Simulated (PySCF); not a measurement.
H6Al2O2, singlet, geometry from GFN2-xTB (such geometries of metal compounds can be far from the true shape); M062X/6-31G*, COSMO(n-hexane) (PySCF).

Here is a job for PySCF.
```python
from pyscf import gto, scf, dft, solvent

mol = gto.Mole()
mol.atom = '''
    Al    1.368493    0.159609   -0.007576
    Al   -1.368493   -0.159609    0.007576
    O    -0.140822    1.207101   -0.006625
    H    -0.251663    2.157210   -0.011840
    H     2.074450    0.249450    1.355866
    H     2.061241    0.232900   -1.378761
    O     0.140822   -1.207101    0.006625
    H     0.251663   -2.157210    0.011840
    H    -2.061241   -0.232900    1.378761
    H    -2.074450   -0.249450   -1.355866
'''
mol.basis = '6-31g*'
mol.charge = 0
mol.spin = 0
mol.verbose = 4
mol.build()

mf = dft.RKS(mol)
mf.xc = 'm062x'
mf = mf.PCM()
mf.with_solvent.method = 'COSMO'
mf.with_solvent.eps = 1.8819
mf.kernel()
mf.analyze()
```

It wrote (shortened):

```
PySCF version 2.14.0

[INPUT] verbose = 4
[INPUT] num. atoms = 10
[INPUT] num. electrons = 48
[INPUT] charge = 0
[INPUT] spin (= nelec alpha-beta = 2S) = 0
[INPUT] symmetry False subgroup None
[INPUT] Mole.unit = angstrom
[INPUT] Symbol           X                Y                Z      unit          X                Y                Z       unit  Magmom
[INPUT]  1 Al     1.368493000000   0.159609000000  -0.007576000000 AA    2.586076973384   0.301617297016  -0.014316565120 Bohr   0.0
[INPUT]  2 Al    -1.368493000000  -0.159609000000   0.007576000000 AA   -2.586076973384  -0.301617297016   0.014316565120 Bohr   0.0
[INPUT]  3 O     -0.140822000000   1.207101000000  -0.006625000000 AA   -0.266115012314   2.281090294689  -0.012519435575 Bohr   0.0
[INPUT]  4 H     -0.251663000000   2.157210000000  -0.011840000000 AA   -0.475574145686   4.076536093173  -0.022374357315 Bohr   0.0
[INPUT]  5 H      2.074450000000   0.249450000000   1.355866000000 AA    3.920142359104   0.471392181773   2.562215401610 Bohr   0.0
[INPUT]  6 H      2.061241000000   0.232900000000  -1.378761000000 AA    3.895180966725   0.440117214411  -2.605480681231 Bohr   0.0
[INPUT]  7 O      0.140822000000  -1.207101000000   0.006625000000 AA    0.266115012314  -2.281090294689   0.012519435575 Bohr   0.0
[INPUT]  8 H      0.251663000000  -2.157210000000   0.011840000000 AA    0.475574145686  -4.076536093173   0.022374357315 Bohr   0.0
[INPUT]  9 H     -2.061241000000  -0.232900000000   1.378761000000 AA   -3.895180966725  -0.440117214411   2.605480681231 Bohr   0.0
[INPUT] 10 H     -2.074450000000  -0.249450000000  -1.355866000000 AA   -3.920142359104  -0.471392181773  -2.562215401610 Bohr   0.0

nuclear repulsion = 228.02587371871
number of shells = 40
number of NR pGTOs = 180
number of NR cGTOs = 76
basis = 6-31g*
ecp = {}

******** <class 'pyscf.solvent._attach_solvent.PCMRKS'> ********
method = PCMRKS
initial guess = minao
damping factor = 0
level_shift factor = 0
DIIS = <class 'pyscf.scf.diis.CDIIS'>
diis_start_cycle = 1
diis_space = 8
diis_damp = 0
SCF conv_tol = 1e-09
SCF conv_tol_grad = None
SCF max_cycles = 50
direct_scf = True
direct_scf_tol = 1e-13
XC library pyscf.dft.libxc version 7.1.2
    S. Lehtola, C. Steigemann, M. J. T. Oliveira, and M. A. L. Marques,  SoftwareX 7, 1–5 (2018)
XC functionals = m062x
    Y. Zhao and D. G. Truhlar,  Theor. Chem. Acc. 120, 215 (2008)
    Y. Zhao and D. G. Truhlar,  Theor. Chem. Acc. 120, 215 (2008)
radial grids:
    Treutler-Ahlrichs [JCP 102, 346 (1995); DOI:10.1063/1.469408] (M4) radial grids

becke partition: Becke, JCP 88, 2547 (1988); DOI:10.1063/1.454033
pruning grids: <function nwchem_prune>
grids dens level: 3
symmetrized grids: False
atomic radii adjust function: <function treutler_atomic_radii_adjust>
small_rho_cutoff = 0
******** <class 'pyscf.solvent.pcm.PCM'> (In testing) ********

WARN: PCM is an experimental feature. It is still in testing.
Features and APIs may be changed in the future.

lebedev_order = 29 (302 grids per sphere)
eps = 1.8819
frozen = False
Set gradient conv threshold to 3.16228e-05
Initial guess from minao.
tot grids = 125376
PCM E_diel = -0.000390716857749631
Solvent Energy = -0.000390716857749631
init E= -639.070472681858
  HOMO = -0.325988146948254  LUMO = -0.0320534464321658  gap/eV = 7.99837
PCM E_diel = -0.00824654308878794
Solvent Energy = -0.00824654308878794
cycle= 1 E= -638.820737884893  delta_E= 0.25  |g|= 0.692  |ddm|= 2.54
  HOMO = -0.28899935464588  LUMO = 0.0263836992239574  gap/eV = 8.58201
PCM E_diel = -0.00689592024892032
Solvent Energy = -0.00689592024892032
cycle= 2 E= -638.809073409567  delta_E= 0.0117  |g|= 0.763  |ddm|= 0.91
  HOMO = -0.323460024280891  LUMO = 0.0143494863708398  gap/eV = 9.19226
PCM E_diel = -0.00681156507431916
Solvent Energy = -0.00681156507431916
cycle= 3 E= -638.91356988687  delta_E= -0.104  |g|= 0.042  |ddm|= 0.529
  HOMO = -0.325713430845446  LUMO = 0.014709519588008  gap/eV = 9.26338
PCM E_diel = -0.006965617346486
Solvent Energy = -0.006965617346486
cycle= 4 E= -638.913957890363  delta_E= -0.000388  |g|= 0.00872  |ddm|= 0.0431
  HOMO = -0.324846660957169  LUMO = 0.0150360558038125  gap/eV = 9.24868
PCM E_diel = -0.00694026857444703
Solvent Energy = -0.00694026857444703
cycle= 5 E= -638.913977534142  delta_E= -1.96e-05  |g|= 0.000764  |ddm|= 0.00951
  HOMO = -0.324839839550894  LUMO = 0.0149540373274775  gap/eV = 9.24626
PCM E_diel = -0.00694199281538861
Solvent Energy = -0.00694199281538861
cycle= 6 E= -638.913977763299  delta_E= -2.29e-07  |g|= 6.37e-05  |ddm|= 0.00166
  HOMO = -0.32485078759158  LUMO = 0.0149565752189518  gap/eV = 9.24663
PCM E_diel = -0.00694237989060004
Solvent Energy = -0.00694237989060004
cycle= 7 E= -638.913977765417  delta_E= -2.12e-09  |g|= 7.24e-06  |ddm|= 0.000151
  HOMO = -0.324850785204946  LUMO = 0.0149557553031952  gap/eV = 9.24661
PCM E_diel = -0.00694239806982346
Solvent Energy = -0.00694239806982346
cycle= 8 E= -638.913977765454  delta_E= -3.74e-11  |g|= 8.21e-07  |ddm|= 2.01e-05
  HOMO = -0.324850675369925  LUMO = 0.0149558332462774  gap/eV = 9.24661
PCM E_diel = -0.00694240205405511
Solvent Energy = -0.00694240205405511
Extra cycle  E= -638.913977765452  delta_E= 2.39e-12  |g|= 3.82e-07  |ddm|= 1.93e-06
converged SCF energy = -638.913977765452
**** SCF Summaries ****
Total Energy =                        -638.913977765451591
Nuclear Repulsion Energy =             228.025873718709903
One-electron Energy =                -1339.651689914845065
Two-electron Energy =                  472.718780832737650
Two-electron Coulomb Energy =          529.572448743895166
DFT Exchange-Correlation Energy =      -56.853667911157515
HOMO-LUMO gap [eV] =                     9.246606078063925
**** MO energy ****
MO #1   energy= -56.8366565242177  occ= 2
MO #2   energy= -56.8366550844928  occ= 2
MO #3   energy= -19.6693716921964  occ= 2
MO #4   energy= -19.6693611417776  occ= 2
MO #5   energy= -4.36628092172004  occ= 2
MO #6   energy= -4.36626661796728  occ= 2
MO #7   energy= -2.86761094926223  occ= 2
MO #8   energy= -2.86756214798755  occ= 2
MO #9   energy= -2.86750790767931  occ= 2
MO #10  energy= -2.86709869508678  occ= 2
MO #11  energy= -2.86388643154905  occ= 2
MO #12  energy= -2.86386479232522  occ= 2
MO #13  energy= -1.15826055237543  occ= 2
MO #14  energy= -1.13422149204455  occ= 2
MO #15  energy= -0.687672324062181 occ= 2
MO #16  energy= -0.588454515354291 occ= 2
MO #17  energy= -0.551259308085355 occ= 2
MO #18  energy= -0.49715427089988  occ= 2
MO #19  energy= -0.479414561402664 occ= 2
MO #20  energy= -0.435012237612798 occ= 2
MO #21  energy= -0.418633411137201 occ= 2
MO #22  energy= -0.381447862807808 occ= 2
MO #23  energy= -0.340850020328001 occ= 2
MO #24  energy= -0.324850675369925 occ= 2
MO #25  energy= 0.0149558332462774 occ= 0
MO #26  energy= 0.0552823703532237 occ= 0
MO #27  energy= 0.061228870177771  occ= 0
MO #28  energy= 0.0845019107775964 occ= 0
MO #29  energy= 0.09068335192514   occ= 0
MO #30  energy= 0.125584460794849  occ= 0
MO #31  energy= 0.173607218205188  occ= 0
MO #32  energy= 0.175683016141557  occ= 0
 ** Mulliken pop on meta-lowdin orthogonal AOs  **
 ** Mulliken pop  **
 ** Mulliken atomic charges  **
charge of    0Al =      0.69583
charge of    1Al =      0.69583
charge of    2O =     -0.70724
charge of    3H =      0.37363
charge of    4H =     -0.18112
charge of    5H =     -0.18111
charge of    6O =     -0.70724
charge of    7H =      0.37363
charge of    8H =     -0.18111
charge of    9H =     -0.18112
Dipole moment(X, Y, Z, Debye): -0.00000,  0.00000, -0.00000
```
